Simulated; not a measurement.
The structure below was handed to an optimiser as a first guess. C2H6N (intended: SMILES CC[NH]), torsions set: C1-C2-N3-H9 = 0 deg, H4-C1-C2-N3 = 60 deg.

```xyz
9

C     -0.7440     0.3485     0.2874
C      0.6314    -0.2998     0.1915
N      1.0227    -0.4862    -1.1307
H     -1.4937    -0.2728    -0.1949
H     -0.7280     1.3238    -0.1886
H     -1.0102     0.4870     1.3306
H      1.3749     0.3135     0.7412
H      0.6330    -1.2609     0.7462
H      0.3137    -0.1531    -1.7827
```
Charge 0, spin multiplicity 2.

Problem. Does this structure survive relaxation with PBE0-D3(BJ)/def2-TZVP, unrestricted, and what comes out?

Solution. After 6 energy evaluations the energy has fallen by 2.32 kcal/mol and the intended bonds are there. The end point (Cs): first-order saddle, 210i cm⁻¹. The set torsions now read 0, 60°. The lowest imaginary mode moves mainly H9. The symmetry of the start probably held the run here.
Pushed off the saddle, the structure relaxes by a further 0.38 kcal/mol and now the bonds are those of the previous point (now against before: another conformation, C–C–N–H torsions 44° against 0°). The end point (C1): minimum. The set torsions now read 44, 59°.

Final geometry:
```xyz
9

C     -0.7763     0.3384     0.3230
C      0.5888    -0.3195     0.1709
N      0.9526    -0.6386    -1.1766
H     -1.5617    -0.3071    -0.0760
H     -0.8140     1.2914    -0.2122
H     -0.9998     0.5318     1.3746
H      1.3603     0.3628     0.5703
H      0.6481    -1.2294     0.7767
H      0.6981     0.1731    -1.7509
```

Another start of this set ends 0.66 kcal/mol lower at this level (same bonds; that end against this one: another conformation, C–C–N–H torsions 180° against 44°; Cs). At the end point <S²> = 0.75. Bonds are judged by distance (1.2 times the sum of covalent radii, 1.32 for bridging hydrogen, 1.5 where pieces are held stiffly; atoms across a flat four-ring of two O, N, S or halogen bridges, and doubly bridged s-block atoms, are not joined).
